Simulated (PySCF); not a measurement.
Compound: C4H5F3.
SMILES: `C=CCC(F)(F)F`

Level of theory: PySCF 2.14.0, density-fitted response routines, TDDFT CAM-B3LYP/def2-SVPD, vertical, gas phase, core orbitals frozen in the response. One conformer (not necessarily the lowest) at the GFN2-xTB geometry, without solvent, vibrations or thermal averaging. Torsions of this conformer, `[CH2:1]=[CH:2][CH2:3][C:4]([F:5])([F:6])[F:7]`: C1–C2–C3–C4 123°, C2–C3–C4–F5 179°.

Question: What does the calculation give for the low-lying excited states?

Answer: 

| state | E (eV) | λ (nm) | ν̃ (cm⁻¹) | f | main configurations (H = HOMO, L = LUMO) |
| --- | --- | --- | --- | --- | --- |
| S1 | 7.68 | 161.4 | 61970 | 0.432 | H→L (96%) |
| S2 | 7.80 | 159.0 | 62880 | 0.042 | H→L+1 (84%) |
| S3 | 8.31 | 149.2 | 67000 | 0.0010 | H-1→L (67%), H→L+3 (21%) |
| S4 | 8.39 | 147.7 | 67710 | 0.0024 | H→L+3 (57%), H-1→L (27%) |
| S5 | 8.68 | 142.8 | 70020 | 0.015 | H→L+2 (67%), H→L+4 (12%) |
| S6 | 9.41 | 131.8 | 75890 | 0.0008 | H-2→L (62%), H-3→L (10%) |
| S7 | 9.47 | 131.0 | 76340 | 0.0006 | H→L+4 (64%) |
| S8 | 9.53 | 130.0 | 76890 | 0.0045 | H→L+5 (62%), H→L+6 (8%) |

Triplets (Tamm–Dancoff): T1 4.50 eV, H→L (92%); T2 7.65 eV, H→L+1 (78%), H→L+2 (9%); T3 7.81 eV, H-1→L (91%).

The lowest singlet comes at 161 nm (741 kJ/mol) in the vacuum ultraviolet; it is strong; its leading configuration is HOMO→LUMO (96%). The lowest level is also the most intense of those listed (f = 0.432). Löwdin shares by element: HOMO carbon 83% or more (atoms not listed hold the other 17%); LUMO carbon 73% or more, hydrogen 7% or more (atoms not listed hold the other 20%). Weighted by f, the mean energy of these states is 7.75 eV. The oscillator strengths of these states sum to 0.499; summed over the whole spectrum of an exact calculation they would give the number of electrons, 56 (Thomas–Reiche–Kuhn). Orbital energies (eV): HOMO-3 -13.19, HOMO-2 -12.56, HOMO-1 -11.83, HOMO -9.52, LUMO 0.90, LUMO+1 1.38, LUMO+2 1.96. The window holds the lowest 8 singlets.

The TDDFT CAM-B3LYP/def2-SVPD run behind this (12 atoms in its input) needed 31 s on one thread (processor not recorded).
